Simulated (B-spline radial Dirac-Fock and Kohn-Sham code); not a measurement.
# X-ray scattering factor of Am³²⁺

System: americium as Am³²⁺, [Kr] 4d10 4f14 5s2 5p1.

The run's input, task.json:

```json
{"items": [{
  "Z": 95,
  "q": 32,
  "cfg": [[1, 0, 2], [2, 0, 2], [2, 1, 6], [3, 0, 2], [3, 1, 6], [3, 2, 10], [4, 0, 2], [4, 1, 6], [4, 2, 10], [4, 3, 14], [5, 0, 2], [5, 1, 1]],
  "A": 243,
  "rrms": 5.9048,
  "do": ["scatter"],
  "s": [0.0, 0.05, 0.1, 0.15, 0.2, 0.25, 0.3, 0.35, 0.4, 0.45, 0.5, 0.6, 0.7, 0.8, 0.9, 1.0, 1.1, 1.2, 1.4, 1.6, 1.8, 2.0, 2.5, 3.0, 3.5, 4.0, 5.0, 6.0],
  "pz": [0, 0.1, 0.2, 0.3, 0.4, 0.5, 0.6, 0.8, 1.0, 1.2, 1.4, 1.6, 1.8, 2.0, 2.5, 3.0, 4.0, 5.0, 7.0, 10.0, 15.0, 20.0, 30.0, 40.0, 60.0, 100.0],
  "hv_scatter": [1000, 5000, 8047.8, 10000, 17479.3, 20000, 50000, 500000]
}]}
```

Run with: `python xray_run.py task.json out`

Model: configuration-average Dirac-Fock orbitals. Program: a radial B-spline solver. f₀ is the Fourier transform of the spherical electron density, S the Waller-Hartree incoherent function, and s = sin θ/λ.

```
s (Å⁻¹)      f₀       S
      0  63.000   0.000
   0.05  62.899   0.087
    0.1  62.599   0.345
   0.15  62.104   0.765
    0.2  61.422   1.331
   0.25  60.565   2.026
    0.3  59.546   2.829
   0.35  58.380   3.716
    0.4  57.084   4.667
   0.45  55.677   5.662
    0.5  54.177   6.685
    0.6  50.973   8.757
    0.7  47.613  10.811
    0.8  44.222  12.812
    0.9  40.902  14.750
      1  37.731  16.621
    1.1  34.760  18.424
    1.2  32.021  20.154
    1.4  27.287  23.381
    1.6  23.518  26.305
    1.8  20.605  28.979
      2  18.393  31.467
    2.5  14.891  37.042
      3  12.734  41.592
    3.5  10.921  45.054
      4   9.259  47.668
      5   6.741  51.411
      6   5.381  54.030
```

f₀ starts at the number of electrons, 63, and has fallen to half at s ≈ 1.22 Å⁻¹. The sum of ⟨r²⟩ over the electrons is 5.473 bohr².

Values without a named source are computed, but for edge energies of neutral atoms, which are taken from tables.
